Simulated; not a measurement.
A made-up structure of C2H3BS, closed shell:

```
atom    x (Å)    y (Å)    z (Å)
  C1  -0.3309   1.0543  -0.1338
  C2   0.2196  -0.0007   0.4713
  B3   0.2702  -1.3663  -0.1673
  S4   0.3238  -2.8227  -0.8492
  H5  -0.7716   0.9786  -1.1221
  H6  -0.3599   2.0308   0.3383
  H7  -0.1470  -1.4784   0.8985
```

It is relaxed with PBE-D4/def2-SVP and then PBE0-D4/def2-TZVP. Atoms count as bonded within 1.22 times the sum of their covalent radii (H–H: 0.88 Å). The end point is not checked to be a true minimum.

Problem. Does its bonding change? (Judge from chemistry; the calculation decides.)

Solution. Computed: Yes. Formed: C2–H7; broken: B3–H7.

Where it ends: The first stage lowers the energy by 4.77 eV in 13 steps. It ends as C₂H₃BS ([CH2][CH][B][S]):
C1  (-0.329, 0.862, -0.130)
C2  (-0.058, -0.320, 0.428)
B3  (0.125, -1.578, -0.385)
S4  (0.320, -2.919, -1.252)
H5  (-0.431, 0.975, -1.204)
H6  (-0.458, 1.758, 0.468)
H7  (0.034, -0.382, 1.511)
(Å)

Labels in which every atom is bracketed show which atoms are joined, not bond orders.

For scale, one of the runs: PBE0-D4/def2-TZVP relaxation, 148 basis functions, launched by `dft run in.yaml --threads 2 --pin off --events-out ev --progress --plain --max-ram 4352MiB`. The run took about 20 s on 2 CPU threads of an AMD EPYC 7R43 (shared host).
